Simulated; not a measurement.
Program: an electronic-structure code.

Input file:

```yaml
crystal:
  lattice:
    - [7.6, 0.0, 0.0]
    - [-3.8, 6.581793, 0.0]
    - [0.0, 0.0, 14.9]
  atoms:
    - { symbol: Zr, position: [0.00028685, 0.00011189, 0.14034465] }
    - { symbol: Se, position: [0.33347046, 0.16678947, 0.24555286] }
    - { symbol: Se, position: [0.16683947, 0.33331055, 0.0349238] }
    - { symbol: Zr, position: [9.151e-05, 0.50011014, 0.14034723] }
    - { symbol: Se, position: [0.33367663, 0.66682528, 0.24555233] }
    - { symbol: Se, position: [0.16690689, 0.83341471, 0.03492416] }
    - { symbol: Zr, position: [0.50018189, -4.729e-05, 0.14036588] }
    - { symbol: Se, position: [0.8335715, 0.16674738, 0.24582008] }
    - { symbol: Se, position: [0.6670123, 0.33343264, 0.03492243] }
    - { symbol: Zr, position: [0.50016462, 0.500036, 0.14014487] }
    - { symbol: Se, position: [0.8335669, 0.6666464, 0.24555039] }
    - { symbol: Se, position: [0.66686286, 0.83351728, 0.03492333] }
    - { symbol: C, position: [0.50112769, 0.50042199, 0.46829411] }
    - { symbol: H, position: [0.65294682, 0.6107119, 0.44380148] }
    - { symbol: H, position: [0.39114674, 0.54202588, 0.44344877] }
    - { symbol: H, position: [0.45983264, 0.34891074, 0.44345819] }
    - { symbol: H, position: [0.50058602, 0.50004054, 0.54178642] }
basis:
  ecutwfc: 420.0
kpoints:
  mp_grid: { grid: [2, 2, 1] }
hamiltonian:
  xc: pbe
  dispersion: d3bj
scf:
  occupations: { method: gaussian, width: 0.02 }
  lower_state_search: "off"
  max_iter: 62
neb:
  images: 3
  f_tol: 0.05
  max_iterations: 8
  order_check: false
  max_displacement: 0.5
  optimiser: fire
  final_atoms:
    - { symbol: Zr, position: [0.00028685, 0.00011189, 0.14034465] }
    - { symbol: Se, position: [0.33347046, 0.16678947, 0.24555286] }
    - { symbol: Se, position: [0.16683947, 0.33331055, 0.0349238] }
    - { symbol: Zr, position: [9.151e-05, 0.50011014, 0.14034723] }
    - { symbol: Se, position: [0.33367663, 0.66682528, 0.24555233] }
    - { symbol: Se, position: [0.16690689, 0.83341471, 0.03492416] }
    - { symbol: Zr, position: [0.50018189, -4.729e-05, 0.14036588] }
    - { symbol: Se, position: [0.8335715, 0.16674738, 0.24582008] }
    - { symbol: Se, position: [0.6670123, 0.33343264, 0.03492243] }
    - { symbol: Zr, position: [0.50016462, 0.500036, 0.14014487] }
    - { symbol: Se, position: [0.8335669, 0.6666464, 0.24555039] }
    - { symbol: Se, position: [0.66686286, 0.83351728, 0.03492333] }
    - { symbol: C, position: [0.50112769, 0.50042199, 0.46829411] }
    - { symbol: H, position: [0.65294682, 0.6107119, 0.44380148] }
    - { symbol: H, position: [0.39114674, 0.54202588, 0.44344877] }
    - { symbol: H, position: [0.45983264, 0.34891074, 0.44345819] }
    - { symbol: H, position: [0.50058602, 0.50004054, 0.54178642] }
```

Run as:

```bash
$ dft run input.yaml --threads 2 --pin off --max-ram 5120MiB --backend cpu --events-out ev --progress --plain --runs-dir out
```

Q: What happens when this is run?

A: The input was rejected before any iteration.

```
Error: invalid value for `neb.final_atoms`: is identical to crystal.atoms — the two endpoints must differ for a path to exist
```

Time and hardware: the PBE-D3(BJ) path search behind this (17 atoms in its input) lasted 0.02 s of wall time on 2 threads of Arm Neoverse V2. The host was shared, and the program was a development build.
